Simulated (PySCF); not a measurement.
Choosing a molecule for a target property.

All species are isolated and taken at one optimised geometry, non-relativistic unless stated; the electronic structure was computed with PySCF and density fitting.

The conformers computed, where there is a choice (atom-mapped SMILES and torsion angles):
- `[O:1]=[CH:2][N:3]1[SiH2:4][NH:5][SiH2:6]1`: O1–C2–N3–Si4 180°
- `[O:1]=[C:2]([F:3])[c:4]1[s:5][cH:6][cH:7][c:8]1[F:9]`: O1–C2–C4–S5 180°
- `[CH3:1]/[N:2]=[CH:3]/[c:4]1[cH:5][cH:6][c:7]([SH:8])[s:9]1`: N2–C3–C4–C5 179°, H–S8–C7–C6 -179°
- `[CH3:1][NH:2][Si:3]([NH2:4])([NH2:5])[S:6][CH3:7]`: C1–N2–Si3–N4 -54°, N2–Si3–S6–C7 56°, H–N4–Si3–N2 -36°, H–N4–Si3–N2 105°, H–N5–Si3–N2 53°, H–N5–Si3–N2 -174°

Question: Wanted: HOMO energy above -9 eV (wB97X-D/def2-SVPD) and electronic spatial extent ⟨r²⟩ about the centre of nuclear charge below 1220 bohr² (wB97X-D/def2-SVPD), at GFN2-xTB geometries. Which candidate meets both?
A. `N#[NH+]`
B. `FC(c1sccc1F)=O`
C. `C/N=C/c1ccc(S)s1`
D. `O=CN1[SiH2]N[SiH2]1`
E. `CN[Si](N)(N)SC`

Answer: E. Computed values:
```csv
species,HOMO energy,electronic spatial extent ⟨r²⟩ about the centre of nuclear charge
N#[NH+],-24.30 eV,39 bohr²
FC(c1sccc1F)=O,-9.71 eV,1222 bohr²
O=CN1[SiH2]N[SiH2]1,-9.46 eV,837 bohr²
CN[Si](N)(N)SC,-8.19 eV,1212 bohr²
C/N=C/c1ccc(S)s1,-7.79 eV,2116 bohr²
```

Question: Wanted: lowest singlet excitation between 4.7 eV and 5.4 eV (TDDFT wB97X-D/def2-SVPD) and lowest triplet excitation (Tamm–Dancoff) below 7 eV (TDA wB97X-D/def2-SVPD), at GFN2-xTB geometries. Which candidate meets both?
A. `C/N=C/c1ccc(S)s1`
B. `N#[NH+]`
C. `O=CN1[SiH2]N[SiH2]1`
D. `FC(c1sccc1F)=O`
E. `CN[Si](N)(N)SC`

Answer: D. Computed values:
```
            species  lowest singlet excitation  lowest triplet excitation (Tamm–Dancoff)
   C/N=C/c1ccc(S)s1                    4.23 eV                                   2.75 eV
     FC(c1sccc1F)=O                    5.16 eV                                   3.38 eV
O=CN1[SiH2]N[SiH2]1                    5.55 eV                                   5.10 eV
     CN[Si](N)(N)SC                    5.83 eV                                   5.46 eV
            N#[NH+]                    9.65 eV                                   7.86 eV
```

Run times: 5 timed runs behind this (TDDFT wB97X-D/def2-SVPD; inputs of 3 to 18 atoms) needed 0.7 to 64 s of wall time each (median 54 s), on one thread (processor not recorded).
